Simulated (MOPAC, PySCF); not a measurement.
C10H8, SMILES `c12c(cccc1)C=CC2=C`, neutral singlet in the gas phase. 

Z-matrix (Å, degrees):
```
C
C 1 1.3876
H 2 1.0931 1 121.03
C 2 1.3992 3 120.23 1 180.00
H 4 1.0925 2 119.69 3 0.00
C 4 1.3962 5 119.66 2 180.00
H 6 1.0927 4 119.52 5 0.00
C 6 1.3983 7 119.61 4 180.00
C 8 1.3915 6 118.63 7 -180.00
H 8 1.0928 9 120.85 1 180.00
C 9 1.4648 8 131.64 10 0.00
C 11 1.3541 9 109.34 8 180.00
H 12 1.0902 11 126.64 9 180.00
H 11 1.0909 12 126.20 13 0.00
C 12 1.4691 13 123.77 11 180.00
C 15 1.3433 12 126.69 13 0.00
H 16 1.0929 15 121.52 12 180.00
H 16 1.0929 17 117.36 15 180.00
```
Charge 0, spin multiplicity 1.

All levels are single points at this geometry (PBE0-D3(BJ)/def2-SVP); Pople sets use spherical d functions. Orbital energies aren't observables, and empty levels follow the basis.

SVWN5/6-31G* in PySCF gives dipole (D) = 0.42.

Task: Estimate the dipole (D) from each of these levels: PBE-D3(BJ)/def2-TZVP in PySCF; PBE0-D3(BJ)/def2-TZVP in PySCF; ωB97X-D3(BJ)/def2-TZVP in PySCF; B3LYP/3-21G in PySCF; B3LYP/6-311+G** in PySCF; B3LYP/6-31G* in PySCF; M06-2X/6-31G* in PySCF; HF/3-21G in PySCF; HF/6-31G* in PySCF; HF/STO-3G in PySCF; PM3 in MOPAC; PM6 in MOPAC.

Result: 
```
level                            dipole (D)
-------------------------------  ----------
PBE-D3(BJ)/def2-TZVP in PySCF          0.43
PBE0-D3(BJ)/def2-TZVP in PySCF         0.46
ωB97X-D3(BJ)/def2-TZVP in PySCF        0.45
B3LYP/3-21G in PySCF                   0.50
B3LYP/6-311+G** in PySCF               0.45
B3LYP/6-31G* in PySCF                  0.43
M06-2X/6-31G* in PySCF                 0.47
HF/3-21G in PySCF                      0.56
HF/6-31G* in PySCF                     0.46
HF/STO-3G in PySCF                     0.53
PM3 in MOPAC                           0.47
PM6 in MOPAC                           0.18
```
